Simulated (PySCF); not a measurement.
Two species compared at the same levels of theory.

First species: C5H9NOSi.
InChI=1S/C5H9NOSi/c1-6-4-2-3-5(6)7-8/h2-4H,1,8H3

Second species: C₃H₁₀S₂Si.
InChI=1S/C3H10S2Si/c1-3-6(4)5-2/h4,6H,3H2,1-2H3/t6-/m0/s1

Levels: wB97X-D/def2-SVPD for dipole moment, HOMO energy, LUMO energy, HOMO–LUMO gap, static isotropic polarisability and electronic spatial extent ⟨r²⟩ about the centre of nuclear charge; TDDFT wB97X-D/def2-SVPD for lowest singlet excitation; TDA wB97X-D/def2-SVPD for lowest triplet excitation (Tamm–Dancoff); GFN2-xTB for rotational constant A and rotational constant C. Geometries: GFN2-xTB. Each species is one conformer at its optimised geometry, gas phase, non-relativistic unless stated; the electronic structure was computed with PySCF and density fitting.

The conformers computed, where there is a choice (atom-mapped SMILES and torsion angles):
- `[CH3:1][n:2]1[cH:3][cH:4][cH:5][c:6]1[O:7][SiH3:8]`: C5–C6–O7–Si8 -1°
- `[CH3:1][CH2:2][Si@@H:3]([SH:4])[S:5][CH3:6]`: C1–C2–Si3–S4 55°, C2–Si3–S5–C6 60°, H–S4–Si3–C2 135°

Which has the higher rotational constant C?

The first: 0.912 GHz against 0.858 GHz, a difference of 0.054 GHz.

Which has the higher LUMO energy?

The first: 1.82 eV against 1.47 eV, a difference of 0.35 eV.

Which has the higher ⟨r²⟩?

The second: 1381 bohr² against 1273 bohr², a difference of 108 bohr².

Which has the higher HOMO energy?

The first: -7.39 eV against -8.72 eV, a difference of 1.33 eV.

Which of the two has the higher HOMO–LUMO gap, and by how much?

The second: 10.19 eV against 9.21 eV, a difference of 0.98 eV.

Which has the higher S1 energy?

The second: 5.58 eV against 5.39 eV, a difference of 0.19 eV.

Which has the higher static isotropic polarisability?

The second: 104.7 au against 93.1 au, a difference of 11.6 au.

Which has the higher rotational constant A?

The first: 3.361 GHz against 2.223 GHz, a difference of 1.138 GHz.

On the first: The vertical singlet–triplet gap S1 − T1 is 0.97 eV (TDDFT singlet less Tamm–Dancoff triplet). The dipole matches unit charges of opposite sign 0.31 Å apart (1 e·Å = 4.8032 D).

On the second: The dipole equals about 8.6 × 10⁻³⁰ C·m (1 D = 3.33564 × 10⁻³⁰ C·m). A dipole of 2.59 D is allowed in C1, and pure rotational transitions are dipole-allowed.

Timing: of two timed runs behind this (TDDFT wB97X-D/def2-SVPD; inputs of 16 to 17 atoms), the shorter took 61 s of wall time and the longer 91 s, on one thread of Arm Neoverse N1 or Arm Neoverse V1. The hosts were shared with other jobs.
